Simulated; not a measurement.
These are the program with PBE-D3(BJ)/def2-TZVP values and carry that method's errors. No frequencies were computed at this level.

Input:
```yaml
crystal:
  periodic: [false, false, false]
  atoms:
    - { symbol: C, position_ang: [-1.368093, -1.476854, -0.635426] }
    - { symbol: Si, position_ang: [-0.374694, -0.162947, -0.016414] }
    - { symbol: N, position_ang: [-1.115144, 1.160129, 0.808599] }
    - { symbol: Si, position_ang: [1.880896, 0.217968, -0.033994] }
    - { symbol: H, position_ang: [-0.933176, -2.381304, -1.02314] }
    - { symbol: H, position_ang: [-2.442423, -1.485411, -0.557986] }
    - { symbol: H, position_ang: [-2.108791, 1.144368, 0.965405] }
    - { symbol: H, position_ang: [-0.797957, 2.105038, 0.663881] }
    - { symbol: H, position_ang: [2.253496, 1.642603, -0.018694] }
    - { symbol: H, position_ang: [2.554723, -0.413915, 1.106967] }
    - { symbol: H, position_ang: [2.451162, -0.349673, -1.259198] }
basis:
  gaussian: { orbitals: def2-tzvp }
hamiltonian:
  xc: pbe
  dispersion: d3bj
relax:
  max_steps: 150
```

Output:

```
[...]
mean field evaluation 8: about -18385.5205 eV, gradient 1.9e-1 eV
mean field evaluation 16: about -18385.4951 eV, gradient 3.8e-3 eV
mean field -18385.49511199 eV, -675.6544832296 hartree, gradient 3.3e-5 eV, S^2 0.000000; 0 other end points of the search recorded, 0 dependent functions left out
reference -18385.49515899 eV, -675.6544849567 hartree; 24, 24 occupied and 154, 154 virtual orbitals, 1147 factors
relax step   1: F+E_penalty+E_count = -18385.74612426 eV  Δ(F+E_penalty+E_count) = +0.000e0 eV  max|allowed force component| = 1.399e0 eV/Å  Δτ_max = 0.0000 Å  (30 SCF iters, accepted)
these checks for a lower state are left out or cut short: starts, cluster_reference, orbital_swaps, neighbouring_geometries, increment
1147 factors; their error is unknown
mean field -18385.59739069 eV, -675.6582419022 hartree, gradient 2.0e-5 eV, S^2 0.000000; 0 other end points of the search recorded, 0 dependent functions left out
reference -18385.59743767 eV, -675.6582436288 hartree; 24, 24 occupied and 154, 154 virtual orbitals, 1147 factors
relax step   2: F+E_penalty+E_count = -18385.84734708 eV  Δ(F+E_penalty+E_count) = -1.012e-1 eV  max|allowed force component| = 6.918e-1 eV/Å  Δτ_max = 0.1753 Å  (30 SCF iters, accepted)
these checks for a lower state are left out or cut short: starts, cluster_reference, orbital_swaps, neighbouring_geometries, increment
1147 factors; their error is unknown
mean field evaluation 32: about -18385.6272 eV, gradient 3.6e-3 eV
mean field -18385.62722440 eV, -675.6593382709 hartree, gradient 1.4e-5 eV, S^2 0.000000; 0 other end points of the search recorded, 0 dependent functions left out
reference -18385.62727132 eV, -675.6593399951 hartree; 24, 24 occupied and 154, 154 virtual orbitals, 1147 factors
relax step   3: F+E_penalty+E_count = -18385.87756839 eV  Δ(F+E_penalty+E_count) = -3.022e-2 eV  max|allowed force component| = 2.905e-1 eV/Å  Δτ_max = 0.0587 Å  (32 SCF iters, accepted)
these checks for a lower state are left out or cut short: starts, cluster_reference, orbital_swaps, neighbouring_geometries, increment
1147 factors; their error is unknown
mean field -18385.63125736 eV, -675.6594864796 hartree, gradient 1.5e-5 eV, S^2 0.000000; 0 other end points of the search recorded, 0 dependent functions left out
reference -18385.63130415 eV, -675.6594881992 hartree; 24, 24 occupied and 154, 154 virtual orbitals, 1147 factors
relax step   4: F+E_penalty+E_count = -18385.88264961 eV  Δ(F+E_penalty+E_count) = -5.081e-3 eV  max|allowed force component| = 2.956e-1 eV/Å  Δτ_max = 0.1078 Å  (31 SCF iters, accepted)
these checks for a lower state are left out or cut short: starts, cluster_reference, orbital_swaps, neighbouring_geometries, increment
1147 factors; their error is unknown
mean field -18385.64196678 eV, -675.6598800435 hartree, gradient 1.4e-5 eV, S^2 0.000000; 0 other end points of the search recorded, 0 dependent functions left out
reference -18385.64201352 eV, -675.6598817612 hartree; 24, 24 occupied and 154, 154 virtual orbitals, 1147 factors
relax step   5: F+E_penalty+E_count = -18385.89328361 eV  Δ(F+E_penalty+E_count) = -1.063e-2 eV  max|allowed force component| = 7.231e-2 eV/Å  Δτ_max = 0.1071 Å  (31 SCF iters, accepted)
these checks for a lower state are left out or cut short: starts, cluster_reference, orbital_swaps, neighbouring_geometries, increment
1147 factors; their error is unknown
mean field -18385.64292555 eV, -675.6599152775 hartree, gradient 1.3e-5 eV, S^2 0.000000; 0 other end points of the search recorded, 0 dependent functions left out
reference -18385.64297236 eV, -675.6599169979 hartree; 24, 24 occupied and 154, 154 virtual orbitals, 1147 factors
relax step   6: F+E_penalty+E_count = -18385.89410497 eV  Δ(F+E_penalty+E_count) = -8.214e-4 eV  max|allowed force component| = 8.079e-2 eV/Å  Δτ_max = 0.0762 Å  (31 SCF iters, accepted)
these checks for a lower state are left out or cut short: starts, cluster_reference, orbital_swaps, neighbouring_geometries, increment
1147 factors; their error is unknown
mean field -18385.64593940 eV, -675.6600260345 hartree, gradient 2.5e-5 eV, S^2 0.000000; 0 other end points of the search recorded, 0 dependent functions left out
reference -18385.64598615 eV, -675.6600277525 hartree; 24, 24 occupied and 154, 154 virtual orbitals, 1147 factors
relax step   7: F+E_penalty+E_count = -18385.89708593 eV  Δ(F+E_penalty+E_count) = -2.981e-3 eV  max|allowed force component| = 1.369e-1 eV/Å  Δτ_max = 0.0663 Å  (30 SCF iters, accepted)
these checks for a lower state are left out or cut short: starts, cluster_reference, orbital_swaps, neighbouring_geometries, increment
1147 factors; their error is unknown
mean field evaluation 64: about -18385.6667 eV, gradient 8.5e-3 eV
mean field -18385.64766977 eV, -675.6600896245 hartree, gradient 2.5e-5 eV, S^2 0.000000; 0 other end points of the search recorded, 0 dependent functions left out
reference -18385.64771646 eV, -675.6600913403 hartree; 24, 24 occupied and 154, 154 virtual orbitals, 1147 factors
relax step   8: F+E_penalty+E_count = -18385.89870218 eV  Δ(F+E_penalty+E_count) = -1.616e-3 eV  max|allowed force component| = 6.961e-2 eV/Å  Δτ_max = 0.0479 Å  (31 SCF iters, accepted)
these checks for a lower state are left out or cut short: starts, cluster_reference, orbital_swaps, neighbouring_geometries, increment
1147 factors; their error is unknown
mean field -18385.64812958 eV, -675.6601065222 hartree, gradient 2.4e-5 eV, S^2 0.000000; 0 other end points of the search recorded, 0 dependent functions left out
reference -18385.64817602 eV, -675.6601082289 hartree; 24, 24 occupied and 154, 154 virtual orbitals, 1147 factors
relax step   9: F+E_penalty+E_count = -18385.89937278 eV  Δ(F+E_penalty+E_count) = -6.706e-4 eV  max|allowed force component| = 1.357e-1 eV/Å  Δτ_max = 0.1127 Å  (30 SCF iters, accepted)
these checks for a lower state are left out or cut short: starts, cluster_reference, orbital_swaps, neighbouring_geometries, increment
1147 factors; their error is unknown
mean field -18385.64984173 eV, -675.6601694426 hartree, gradient 2.7e-5 eV, S^2 0.000000; 0 other end points of the search recorded, 0 dependent functions left out
reference -18385.64988814 eV, -675.6601711480 hartree; 24, 24 occupied and 154, 154 virtual orbitals, 1147 factors
relax step  10: F+E_penalty+E_count = -18385.90085814 eV  Δ(F+E_penalty+E_count) = -1.485e-3 eV  max|allowed force component| = 1.308e-1 eV/Å  Δτ_max = 0.0280 Å  (32 SCF iters, accepted)
these checks for a lower state are left out or cut short: starts, cluster_reference, orbital_swaps, neighbouring_geometries, increment
1147 factors; their error is unknown
mean field -18385.65106590 eV, -675.6602144300 hartree, gradient 2.6e-5 eV, S^2 0.000000; 0 other end points of the search recorded, 0 dependent functions left out
reference -18385.65111223 eV, -675.6602161324 hartree; 24, 24 occupied and 154, 154 virtual orbitals, 1147 factors
relax step  11: F+E_penalty+E_count = -18385.90233093 eV  Δ(F+E_penalty+E_count) = -1.473e-3 eV  max|allowed force component| = 1.355e-2 eV/Å  Δτ_max = 0.0381 Å  (31 SCF iters, accepted)
these checks for a lower state are left out or cut short: starts, cluster_reference, orbital_swaps, neighbouring_geometries, increment
1147 factors; their error is unknown
mean field evaluation 96: about -18385.6515 eV, gradient 2.5e-5 eV
mean field -18385.65150668 eV, -675.6602306284 hartree, gradient 2.5e-5 eV, S^2 0.000000; 0 other end points of the search recorded, 0 dependent functions left out
reference -18385.65155297 eV, -675.6602323294 hartree; 24, 24 occupied and 154, 154 virtual orbitals, 1147 factors
relax step  12: F+E_penalty+E_count = -18385.90268723 eV  Δ(F+E_penalty+E_count) = -3.563e-4 eV  max|allowed force component| = 1.848e-2 eV/Å  Δτ_max = 0.0300 Å  (31 SCF iters, accepted)
these checks for a lower state are left out or cut short: starts, cluster_reference, orbital_swaps, neighbouring_geometries, increment
1147 factors; their error is unknown
mean field -18385.65185540 eV, -675.6602434435 hartree, gradient 2.4e-5 eV, S^2 0.000000; 0 other end points of the search recorded, 0 dependent functions left out
reference -18385.65190161 eV, -675.6602451416 hartree; 24, 24 occupied and 154, 154 virtual orbitals, 1147 factors
relax step  13: F+E_penalty+E_count = -18385.90298309 eV  Δ(F+E_penalty+E_count) = -2.959e-4 eV  max|allowed force component| = 5.310e-2 eV/Å  Δτ_max = 0.0881 Å  (30 SCF iters, accepted)
these checks for a lower state are left out or cut short: starts, cluster_reference, orbital_swaps, neighbouring_geometries, increment
1147 factors; their error is unknown
mean field -18385.65204345 eV, -675.6602503541 hartree, gradient 2.4e-5 eV, S^2 0.000000; 0 other end points of the search recorded, 0 dependent functions left out
reference -18385.65208965 eV, -675.6602520520 hartree; 24, 24 occupied and 154, 154 virtual orbitals, 1147 factors
relax step  14: F+E_penalty+E_count = -18385.90324197 eV  Δ(F+E_penalty+E_count) = -2.589e-4 eV  max|allowed force component| = 3.173e-2 eV/Å  Δτ_max = 0.0063 Å  (33 SCF iters, accepted)
these checks for a lower state are left out or cut short: starts, cluster_reference, orbital_swaps, neighbouring_geometries, increment
1147 factors; their error is unknown
mean field -18385.65212246 eV, -675.6602532579 hartree, gradient 2.4e-5 eV, S^2 0.000000; 0 other end points of the search recorded, 0 dependent functions left out
reference -18385.65216865 eV, -675.6602549553 hartree; 24, 24 occupied and 154, 154 virtual orbitals, 1147 factors
relax step  15: F+E_penalty+E_count = -18385.90335222 eV  Δ(F+E_penalty+E_count) = -1.103e-4 eV  max|allowed force component| = 6.244e-3 eV/Å  Δτ_max = 0.0120 Å  (32 SCF iters, accepted)
these checks for a lower state are left out or cut short: starts, cluster_reference, orbital_swaps, neighbouring_geometries, increment
1147 factors; their error is unknown
mean field -18385.65220051 eV, -675.6602561259 hartree, gradient 2.4e-5 eV, S^2 0.000000; 0 other end points of the search recorded, 0 dependent functions left out
reference -18385.65224669 eV, -675.6602578231 hartree; 24, 24 occupied and 154, 154 virtual orbitals, 1147 factors
relax step  16: F+E_penalty+E_count = -18385.90341363 eV  Δ(F+E_penalty+E_count) = -6.141e-5 eV  max|allowed force component| = 3.134e-2 eV/Å  Δτ_max = 0.0322 Å  (31 SCF iters, accepted)
these checks for a lower state are left out or cut short: starts, cluster_reference, orbital_swaps, neighbouring_geometries, increment
1147 factors; their error is unknown
mean field evaluation 128: about -18385.6520 eV, gradient 2.9e-1 eV
mean field -18385.65216324 eV, -675.6602547566 hartree, gradient 2.3e-5 eV, S^2 0.000000; 0 other end points of the search recorded, 0 dependent functions left out
reference -18385.65220944 eV, -675.6602564544 hartree; 24, 24 occupied and 154, 154 virtual orbitals, 1147 factors
relax step  17: F+E_penalty+E_count = -18385.90342238 eV  Δ(F+E_penalty+E_count) = -8.749e-6 eV  max|allowed force component| = 3.964e-2 eV/Å  Δτ_max = 0.0282 Å  (31 SCF iters, accepted)
these checks for a lower state are left out or cut short: starts, cluster_reference, orbital_swaps, neighbouring_geometries, increment
1147 factors; their error is unknown
mean field -18385.65222100 eV, -675.6602568793 hartree, gradient 2.3e-5 eV, S^2 0.000000; 0 other end points of the search recorded, 0 dependent functions left out
reference -18385.65226720 eV, -675.6602585767 hartree; 24, 24 occupied and 154, 154 virtual orbitals, 1147 factors
relax step  18: F+E_penalty+E_count = -18385.90345768 eV  Δ(F+E_penalty+E_count) = -3.530e-5 eV  max|allowed force component| = 1.516e-2 eV/Å  Δτ_max = 0.0077 Å  (32 SCF iters, accepted)
these checks for a lower state are left out or cut short: starts, cluster_reference, orbital_swaps, neighbouring_geometries, increment
1147 factors; their error is unknown
mean field -18385.65222706 eV, -675.6602571019 hartree, gradient 1.2e-5 eV, S^2 0.000000; 0 other end points of the search recorded, 0 dependent functions left out
reference -18385.65227325 eV, -675.6602587994 hartree; 24, 24 occupied and 154, 154 virtual orbitals, 1147 factors
relax step  19: F+E_penalty+E_count = -18385.90346334 eV  Δ(F+E_penalty+E_count) = -5.662e-6 eV  max|allowed force component| = 5.317e-3 eV/Å  Δτ_max = 0.0020 Å  (24 SCF iters, accepted)
1147 factors; their error is unknown
mean field evaluation 160: about -18385.6522 eV, gradient 9.5e-3 eV
mean field -18385.65222706 eV, -675.6602571019 hartree, gradient 1.3e-5 eV, S^2 0.000000; 1 other end points of the search recorded, 0 dependent functions left out
reference -18385.65227325 eV, -675.6602587994 hartree; 24, 24 occupied and 154, 154 virtual orbitals, 1147 factors
Total energy: -18385.90350953 eV, -675.6694915622 hartree
Atom 0 at    -1.273908    -1.380429    -0.738415 Å, force    -0.001186     0.003076     0.001186 eV/Å
Atom 1 at    -0.454335    -0.071048     0.005899 Å, force     0.002382    -0.000456    -0.001541 eV/Å
Atom 2 at    -1.225620     1.157796     0.916691 Å, force    -0.003145     0.005317     0.002151 eV/Å
Atom 3 at     1.856857     0.160134    -0.098115 Å, force     0.002403    -0.000243     0.000045 eV/Å
Atom 4 at    -0.684856    -2.126380    -1.273245 Å, force    -0.000393    -0.001453    -0.000818 eV/Å
Atom 5 at    -2.352132    -1.543061    -0.723698 Å, force     0.000037    -0.002296    -0.000542 eV/Å
Atom 6 at    -2.230943     1.209930     1.042036 Å, force     0.000061    -0.002406    -0.001120 eV/Å
Atom 7 at    -0.740412     1.980514     1.253335 Å, force     0.002117    -0.001508    -0.000204 eV/Å
Atom 8 at     2.244027     1.471719    -0.709100 Å, force    -0.001294    -0.001412     0.000821 eV/Å
Atom 9 at     2.474874     0.095457     1.264124 Å, force     0.000052     0.000141    -0.001165 eV/Å
Atom 10 at     2.386448    -0.954631    -0.939513 Å, force    -0.001034     0.001242     0.001187 eV/Å
Dipole moment:    -0.041895     0.427605     0.236996 e Å
```

Cost: very roughly 2.1 core-minutes.
